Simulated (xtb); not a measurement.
xtb input:

```bash
xtb mol.xyz --gfn 2 --ohess tight --chrg 0 --uhf 2
```
mol.xyz:
```
2

B      0.03486224    -0.00845754    -0.77165449
B     -0.03324820    -0.02399892     0.79734109
```

Q: Predict the final energy.

A: -2.16337 Eh (GFN2-xTB).
